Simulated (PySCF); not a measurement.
**Computed structure and properties of Er(CH3)3**

System: Er(CH3)3 (singlet in the valence; each metal's 4f electrons, 11 of them, lie in its core potential, out of spins and levels); start: displaced along the imaginary mode (C3). Method: PySCF 2.14.0, RKS BP86, Er lcecp-1-SVP with ECP57, C def2-SVP, H def2-SVP; non-relativistic Hamiltonian with scalar-relativistic core potentials where named; density fitting; no spin-orbit coupling.

Input of the relaxation:

```python
mol = gto.M(atom='''
Er    -0.00000    -0.00000    -0.02420
C      2.37533    -0.01196     0.08859
H      2.82681     0.37795    -0.87253
H      2.79656     0.65555     0.89578
H      2.83263    -1.03099     0.25000
C     -1.17731     2.06308     0.08859
H     -1.74072     2.25911    -0.87253
H     -1.96601     2.09411     0.89578
H     -0.52346     2.96862     0.25000
C     -1.19802    -2.05112     0.08859
H     -1.08609    -2.63706    -0.87253
H     -0.83055    -2.74967     0.89578
H     -2.30918    -1.93764     0.25000''',
    basis={'Er': 'lcecp-1-SVP', 'C': 'def2-SVP', 'H': 'def2-SVP'},
    ecp={'Er': 'lcecp-1-SVP'},
    charge=0, spin=0)
mf = dft.RKS(mol, xc='B88,P86')
mf.grids.atom_grid = (50, 194)  # f atoms: unpruned, at least (60, 302)
mf = mf.density_fit()  # fitting sets: Er AutoAux, C def2-universal-JKFIT, H def2-universal-JKFIT
mf.conv_tol = 1e-08; mf.max_cycle = 55
mf.kernel(dm0)  # dm0: converged density of the start geometry
# quasi-Newton relaxation in Cartesian coordinates to a largest gradient under 0.00045 Eh/bohr, steps kept in the point group
```

Run from Python with OMP_NUM_THREADS=2; the lines above give its settings. Where DIIS fails, smearing, a level shift and second-order steps follow.
It took 100 s on 2 threads of Arm Neoverse V1 (shared host), from the converged density of the start.

Course of the relaxation:

```csv
step,energy above end (eV),largest force component within the symmetry (eV/Å)
0,0.1639,0.342
1,0.1426,0.104
2,0.1359,0.129
3,0.1268,0.143
4,0.1155,0.140
5,0.1032,0.112
6,0.0821,0.311
7,0.0684,0.099
11,0.0149,0.099
12,0.0092,0.086
13,0.0026,0.070
14,0.0003,0.034
15,0.0001,0.025
16,0.0000,0.018
```
(The steps between are left out.)

Relaxed geometry (C3):

```xyz
13

Er    0.0000    0.0000   -0.8627
C     2.1722   -0.0015    0.0271
H     2.9679    0.3346   -0.6817
H     2.2311    0.6844    0.9057
H     2.4729   -1.0125    0.3903
C    -1.0848    1.8819    0.0271
H    -1.7738    2.4030   -0.6817
H    -1.7083    1.5900    0.9057
H    -0.3595    2.6478    0.3903
C    -1.0874   -1.8804    0.0271
H    -1.1942   -2.7376   -0.6817
H    -0.5229   -2.2744    0.9057
H    -2.1133   -1.6353    0.3903
```

| contact | Å |
| --- | --- |
| Er1–C2 (CH3) | 2.347 |
| Er1–C6 (CH3) | 2.347 |
| Er1–C10 (CH3) | 2.347 |

On the finer grid (75, 302):

```yaml
HOMO: -5.09 eV
LUMO: -2.30 eV
Dipole_about_the_centre_of_mass: 4.00 D
Set_of_Mulliken_populations_of_Er1_outside_the_core_potential: s 2.59, p 6.25, d 1.29, f 0.02
D3_BJ_dispersion_energy_not_in_the_energies: -0.386 eV
```

```json
{"atom": "Er1", "Mulliken (e)": "0.86", "Löwdin (e)": "0.60", "spin (e)": "0.00"}
{"atom": "C2", "Mulliken (e)": "-0.46", "Löwdin (e)": "-0.36", "spin (e)": "0.00"}
{"atom": "H3", "Mulliken (e)": "0.05", "Löwdin (e)": "0.05", "spin (e)": "0.00"}
{"atom": "H4", "Mulliken (e)": "0.06", "Löwdin (e)": "0.06", "spin (e)": "0.00"}
{"atom": "H5", "Mulliken (e)": "0.06", "Löwdin (e)": "0.05", "spin (e)": "0.00"}
{"atom": "C6", "Mulliken (e)": "-0.46", "Löwdin (e)": "-0.36", "spin (e)": "0.00"}
{"atom": "H7", "Mulliken (e)": "0.05", "Löwdin (e)": "0.05", "spin (e)": "0.00"}
{"atom": "H8", "Mulliken (e)": "0.06", "Löwdin (e)": "0.06", "spin (e)": "0.00"}
{"atom": "H9", "Mulliken (e)": "0.06", "Löwdin (e)": "0.05", "spin (e)": "0.00"}
{"atom": "C10", "Mulliken (e)": "-0.46", "Löwdin (e)": "-0.36", "spin (e)": "0.00"}
{"atom": "H11", "Mulliken (e)": "0.05", "Löwdin (e)": "0.05", "spin (e)": "0.00"}
{"atom": "H12", "Mulliken (e)": "0.06", "Löwdin (e)": "0.06", "spin (e)": "0.00"}
{"atom": "H13", "Mulliken (e)": "0.06", "Löwdin (e)": "0.05", "spin (e)": "0.00"}
```

The 4f levels lie in the core potential and are missing. Their spin isn't counted.

On the grid (50, 194), as all that follows. Harmonic modes: 3 unstable but soft, so probably a saddle point, though modes this soft are near the noise (counted below −25 cm⁻¹); lowest -41 cm⁻¹ (negative: unstable), highest 3004 cm⁻¹, zero-point energy 2.605 eV.

Taking off one CH3 (charge -1, singlet; the rest: singlet) in vacuum, both parts rigid, costs 9.48 eV; the small basis without counterpoise inflates it. Most of it is the attraction of opposite charges; other ways to part are cheaper, and one spin state was tried for the rest.

Rigid scan of CH3 along the line from its metal:

(distance to C2 (Å), energy (eV)): (2.05, 0.575), (2.15, 0.222), (2.25, 0.048), (2.35, 0.000), (2.45, 0.039), (2.55, 0.138), (2.75, 0.441), (3.05, 0.989), (3.45, 1.688), (3.95, 2.386)

One start shape was tried, so this needn't be the lowest isomer.

An lcecp potential fixes the number of 4f electrons, so in runs with it no electron can move into or out of that shell.
